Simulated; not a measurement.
`CBC(O)F` and `OC(O)F` differ in one atom or group.

PBE0-D4/def2-TZVP geometries, multiplicity 1. Each molecule was computed in one conformer, which needn't be the lowest.

```tsv
property	`CBC(O)F`
LUMO energy (PBE0/def2-TZVPP) / eV	-1.30
HOMO–LUMO gap (ωB97M-V/def2-TZVPP) / eV	11.56
HOMO energy (B3LYP/def2-TZVPP) / eV	-8.31
HOMO–LUMO gap (B3LYP/def2-TZVPP) / eV	6.77
HOMO energy (PBE/def2-TZVPP) / eV	-6.92
LUMO energy (B3LYP/def2-TZVPP) / eV	-1.54
```

Problem. What does the change do to each property? (Estimate.)

Solution. The calculation gave: 
| property | `OC(O)F` | shift |
| --- | --- | --- |
| LUMO energy (PBE0/def2-TZVPP) / eV | 0.93 | 2.23 |
| HOMO–LUMO gap (ωB97M-V/def2-TZVPP) / eV | 13.88 | 2.32 |
| HOMO energy (B3LYP/def2-TZVPP) / eV | -8.81 | -0.50 |
| HOMO–LUMO gap (B3LYP/def2-TZVPP) / eV | 9.31 | 2.54 |
| HOMO energy (PBE/def2-TZVPP) / eV | -7.24 | -0.32 |
| LUMO energy (B3LYP/def2-TZVPP) / eV | 0.50 | 2.04 |

With PBE0 the HOMO falls by 0.57 eV and the LUMO rises by 2.23 eV, so the gap widens by about 2.80 eV. PBE moves the HOMO by -0.32 eV and ωB97M-V by -0.68 eV.

B3LYP here is the variant with VWN-RPA as its local correlation; programs differ in this.

Positive LUMOs are unbound, so they and the gaps depend on the basis.

Wall times of runs on species here (7 to 11 atoms): PBE0-D4/def2-TZVPP single point (2 runs), 2.1 s each on 2 to 4 threads; B97M-V/def2-TZVPP single point, 7 s on 2 threads; PBE0-D4/def2-TZVP relaxation (2 runs), 15 to 47 s each on 2 to 4 threads; PBE0-D4/def2-TZVP vibrational analysis, 60 s on 2 threads. The processor was Arm Neoverse V1. The hosts were shared, so the times are rough. The program was a development build.
